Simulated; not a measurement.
Dispersion coefficients C6 (hartree bohr^6) between ground-configuration atoms and ions, from the Casimir-Polder integral (3/pi) of alpha_A(iw) alpha_B(iw). Method: scalar-relativistic Kohn-Sham, LDA (Slater exchange, Perdew-Wang correlation), spin-polarised, spherical densities, finite nucleus; Fermi nuclear charge, rms radius of each element as measured or else 0.836 A^(1/3) + 0.57 fm; computed with a radial shooting solver on a logarithmic mesh with Libxc functionals. Response by self-consistent Sternheimer equations with the Hartree and adiabatic LDA kernel, the relativistic mass of each level held fixed and spin-orbit coupling left out. For heavy and open-shell atoms this level of theory can miss by tens of per cent.

C6,Hg,Tl+,Pb2+,Bi3+,At5+,Rn6+,Fr7+,Ra8+
Hg,328.1,,,,,,,
Tl+,223.5,155.7,,,,,,
Pb2+,166.5,117.8,89.96,,,,,
Bi3+,130.2,93.15,71.74,57.58,,,,
At5+,86.89,63.20,49.27,39.93,28.10,,,
Rn6+,73.05,53.48,41.90,34.08,24.14,20.78,,
Fr7+,62.25,45.84,36.07,29.44,20.96,18.09,15.78,
Ra8+,53.63,39.70,31.36,25.67,18.37,15.89,13.88,12.24

Static polarisabilities (bohr^3): Hg ([Hg]) 33.77, Tl+ ([Hg]) 19.33, Pb2+ ([Hg]) 12.95, Bi3+ ([Hg]) 9.389, At5+ ([Hg]) 5.630, Rn6+ ([Hg]) 4.546, Fr7+ ([Hg]) 3.741, Ra8+ ([Hg]) 3.126. The combination rule 2 Ca Cb / ((alpha_b/alpha_a) Ca + (alpha_a/alpha_b) Cb) gives 18.08 for Rn6+-Fr7+, against 18.09 from the integral.

Time and hardware: 8 timed runs behind this needed 1.8 to 2 s of wall time each (median 1.9 s), on one thread (processor not recorded).
